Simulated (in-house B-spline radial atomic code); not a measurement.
Whole-atom quantities along the 18-electron series, configuration [Ne] 3s2 3p6. Computed with a radial B-spline atomic code at the basis-set limit: non-relativistic Hartree-Fock, average of the configuration, point nuclei.

For ions that NIST doesn't list, the configuration is carried over from the isoelectronic series.

This level leaves out relativity, spin-orbit splitting included, which matters for heavy ions.

```json
{"ion": "Md83+", "Z": "101", "E/Z² (Eh)": "-2.2719", "Σ<r²> (bohr²)": "0.20427", "n(0)/Z³ (bohr⁻³)": "0.72206", "Lamb diamagnetic shielding (ppm)": "8445.56", "repulsion over attraction": "0.035457"}
{"ion": "No84+", "Z": "102", "E/Z² (Eh)": "-2.2735", "Σ<r²> (bohr²)": "0.19994", "n(0)/Z³ (bohr⁻³)": "0.72222", "Lamb diamagnetic shielding (ppm)": "8532.34", "repulsion over attraction": "0.035119"}
{"ion": "Lr85+", "Z": "103", "E/Z² (Eh)": "-2.2751", "Σ<r²> (bohr²)": "0.19574", "n(0)/Z³ (bohr⁻³)": "0.72239", "Lamb diamagnetic shielding (ppm)": "8619.12", "repulsion over attraction": "0.034788"}
{"ion": "Rf86+", "Z": "104", "E/Z² (Eh)": "?", "Σ<r²> (bohr²)": "?", "n(0)/Z³ (bohr⁻³)": "?", "Lamb diamagnetic shielding (ppm)": "?", "repulsion over attraction": "?"}
{"ion": "Db87+", "Z": "105", "E/Z² (Eh)": "-2.2783", "Σ<r²> (bohr²)": "0.18774", "n(0)/Z³ (bohr⁻³)": "0.72271", "Lamb diamagnetic shielding (ppm)": "8792.68", "repulsion over attraction": "0.034143"}
{"ion": "Sg88+", "Z": "106", "E/Z² (Eh)": "-2.2798", "Σ<r²> (bohr²)": "0.18392", "n(0)/Z³ (bohr⁻³)": "0.72286", "Lamb diamagnetic shielding (ppm)": "8879.46", "repulsion over attraction": "0.03383"}
{"ion": "Bh89+", "Z": "107", "E/Z² (Eh)": "?", "Σ<r²> (bohr²)": "?", "n(0)/Z³ (bohr⁻³)": "?", "Lamb diamagnetic shielding (ppm)": "?", "repulsion over attraction": "?"}
{"ion": "Hs90+", "Z": "108", "E/Z² (Eh)": "-2.2827", "Σ<r²> (bohr²)": "0.17662", "n(0)/Z³ (bohr⁻³)": "0.72316", "Lamb diamagnetic shielding (ppm)": "9053.02", "repulsion over attraction": "0.03322"}
{"ion": "Mt91+", "Z": "109", "E/Z² (Eh)": "-2.2842", "Σ<r²> (bohr²)": "0.17313", "n(0)/Z³ (bohr⁻³)": "0.72331", "Lamb diamagnetic shielding (ppm)": "9139.8", "repulsion over attraction": "0.032923"}
{"ion": "Ds92+", "Z": "110", "E/Z² (Eh)": "-2.2856", "Σ<r²> (bohr²)": "0.16975", "n(0)/Z³ (bohr⁻³)": "0.72345", "Lamb diamagnetic shielding (ppm)": "9226.59", "repulsion over attraction": "0.032632"}
{"ion": "Rg93+", "Z": "111", "E/Z² (Eh)": "-2.287", "Σ<r²> (bohr²)": "0.16646", "n(0)/Z³ (bohr⁻³)": "0.7236", "Lamb diamagnetic shielding (ppm)": "9313.37", "repulsion over attraction": "0.032346"}
{"ion": "Cn94+", "Z": "112", "E/Z² (Eh)": "-2.2884", "Σ<r²> (bohr²)": "0.16327", "n(0)/Z³ (bohr⁻³)": "0.72373", "Lamb diamagnetic shielding (ppm)": "9400.15", "repulsion over attraction": "0.032064"}
{"ion": "Fl96+", "Z": "114", "E/Z² (Eh)": "-2.291", "Σ<r²> (bohr²)": "0.15716", "n(0)/Z³ (bohr⁻³)": "0.72401", "Lamb diamagnetic shielding (ppm)": "9573.71", "repulsion over attraction": "0.031516"}
{"ion": "Mc97+", "Z": "115", "E/Z² (Eh)": "?", "Σ<r²> (bohr²)": "?", "n(0)/Z³ (bohr⁻³)": "?", "Lamb diamagnetic shielding (ppm)": "?", "repulsion over attraction": "?"}
{"ion": "Lv98+", "Z": "116", "E/Z² (Eh)": "-2.2936", "Σ<r²> (bohr²)": "0.15138", "n(0)/Z³ (bohr⁻³)": "0.72427", "Lamb diamagnetic shielding (ppm)": "9747.27", "repulsion over attraction": "0.030986"}
{"ion": "Ts99+", "Z": "117", "E/Z² (Eh)": "-2.2948", "Σ<r²> (bohr²)": "0.14861", "n(0)/Z³ (bohr⁻³)": "0.7244", "Lamb diamagnetic shielding (ppm)": "9834.05", "repulsion over attraction": "0.030727"}
{"ion": "Og100+", "Z": "118", "E/Z² (Eh)": "-2.2961", "Σ<r²> (bohr²)": "0.14592", "n(0)/Z³ (bohr⁻³)": "0.72452", "Lamb diamagnetic shielding (ppm)": "9920.83", "repulsion over attraction": "0.030473"}
```

Question: Fill in the row of Rf86+.

Answer: E/Z² (Eh): -2.2767; Σ<r²> (bohr²): 0.19168; n(0)/Z³ (bohr⁻³): 0.72255; Lamb diamagnetic shielding (ppm): 8705.9; repulsion over attraction: 0.034463.

Question: Fill in the row of Bh89+.

Answer: E/Z² (Eh): -2.2813; Σ<r²> (bohr²): 0.18021; n(0)/Z³ (bohr⁻³): 0.72301; Lamb diamagnetic shielding (ppm): 8966.24; repulsion over attraction: 0.033522.

Question: Fill in the row of Mc97+.

Answer: E/Z² (Eh): -2.2923; Σ<r²> (bohr²): 0.15423; n(0)/Z³ (bohr⁻³): 0.72414; Lamb diamagnetic shielding (ppm): 9660.49; repulsion over attraction: 0.031248.

Question: With what power of Z does the column «Σ<r²> (bohr²)» change over this range?

Answer: A fit of the logarithm of its size against log Z from Z = 101 to 118 has slope -2.16. Unscreened non-relativistic hydrogenic orbitals would give -2.

Run times: 17 timed runs behind this took 0.02 to 0.04 s of wall time each (median 0.04 s), on one thread (processor not recorded).
